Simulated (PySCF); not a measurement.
## Unknowns

Method: coordinates at the GFN2-xTB level, shielding tensors at PBE0/pcSseg-1 (GIAO), in PySCF 2.14.0 with density-fitted response routines (isolated molecule, non-relativistic, single conformer, equivalent nuclei averaged).

Shifts are taken against calculated references (same method and geometry level): TMS for ¹H (σ = 31.72 ppm), ¹³C (σ = 186.93 ppm). Splittings of carbon signals by F and P are missing where no couplings were computed. Where no couplings were computed, multiplicities follow the n + 1 count of equivalent neighbours, and m marks all less simple cases (inequivalent or close neighbours, rings, F or P nearby). Shifts are as computed. Against solution values, carbons near 30 ppm lie about +3 ppm off and those near 130 ppm about +5 ppm. Of 1211 compounds with measured shifts, 218 miss one by over three times the rms of a fit or turn the order of signals round; such compounds aren't used in these exercises.

Q: C8H4F2O2. ¹H NMR (500 MHz, computed): δ 8.34 (m, 2H), 8.06 (m, 2H). ¹³C{¹H} NMR (computed): δ 166.9 (C), 139.4 (CH), 139.2 (CH), 134.8 (C). What is it?

A: SMILES O=C(F)c1ccccc1C(=O)F. The formula gives 6 degrees of unsaturation (1 ring in the answer). 4 carbon signals for 8 carbons: some carbons are equivalent by symmetry or fast rotation. Carbon types of the structure: 4 × C, 4 × CH, which accounts for all hydrogens. δC 166.9: carbonyl carbon. δC 139.4, 139.2: aromatic CH; the aromatic region. δC 134.8: substituted aromatic carbon. δH 8.34, 8.06: hydrogen on an aromatic CH.

The shifts were computed for this structure.

Q: C7H11N. ¹H NMR (600 MHz, computed): δ 7.87 (d, 1H), 7.08 (d, 1H), 3.06 (m, 1H), 1.51 (m, 1H), 1.42 (m, 1H), 1.42 (m, 1H), 1.11 (d, 3H), 0.90 (m, 1H), 0.45 (m, 1H). ¹³C{¹H} NMR (computed): δ 151.5 (CH2), 54.3 (CH), 27.4 (C), 22.7 (CH2), 19.6 (CH3), 18.6 (CH), 16.6 (CH2). Give a structure.

A: SMILES C=N[C@@H]1C[C@@]12C[C@H]2C. The formula gives 3 degrees of unsaturation (2 rings in the answer). 7 carbon signals for 7 carbons: no two carbons are equivalent. Carbon types of the structure: 1 × C, 2 × CH, 3 × CH2, 1 × CH3, which accounts for all hydrogens. δC 151.5: C=N carbon. δC 54.3, 27.4, 22.7, 18.6, 16.6: three-membered-ring carbon. δC 19.6: methyl carbon; saturated and bonded to C and H only. δH 1.11: hydrogen on a methyl carbon; far from electronegative atoms and π systems.

This is the structure that produced the data.

Time and hardware: of two timed runs behind this (PBE0/pcSseg-1 NMR shielding; inputs of 16 to 19 atoms), the shorter needed 31 s of wall time and the longer 39 s, on one thread of Arm Neoverse V2 (where recorded). Some hosts were shared with other jobs, which can slow a run.
